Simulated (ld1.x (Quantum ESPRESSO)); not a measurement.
## Pseudopotential generation for Pr: PAW, PBE, scalar-relativistic.

* Element: praseodymium
* Generator: ld1.x (Quantum ESPRESSO) 7.5
* Type: PAW
* Functional: PBE
* Relativity: scalar-relativistic
* Frozen core: [Xe]
* Valence charge: 5
* Reference configuration: 4f3 5d0 6s1 6p1
* Partial waves: 6s (bound): rcut 3.45, rcutus 3.95 bohr; 6s channel at 2 Ry: rcut 3.45, rcutus 3.95 bohr; 6p (bound): rcut 3.30, rcutus 4.20 bohr; 6p channel at 3.1 Ry: rcut 3.30, rcutus 4.20 bohr; 5d (bound, empty): rcut 2.75, rcutus 3.00 bohr; 5d channel at 2.35 Ry: rcut 2.75, rcutus 3.00 bohr; 4f (bound): rcut 1.30, rcutus 1.60 bohr; 4f channel at 0.7 Ry: rcut 1.30, rcutus 1.60 bohr
* Local potential: all-electron potential smoothed inside 2.25 bohr (lloc = -1)
* Core correction: Bessel-smoothed model core, default radius (core density twice the valence density)
* Augmentation charge: PSQ, radius 1.00 bohr

**Question.** Does this generation succeed?

**Answer.** No. ld1.x (Quantum ESPRESSO) 7.5 stopped with "run_pseudo: Errors in PS-KS equation": the pseudo-atom solver did not find the valence states with the expected number of nodes, which is the usual sign of a ghost state. Before that it printed "Warning: n=1, l=0 expected 0 nodes, found 1".

Time and hardware: the run behind this lasted 1.3 s of wall time on one thread (processor not recorded).
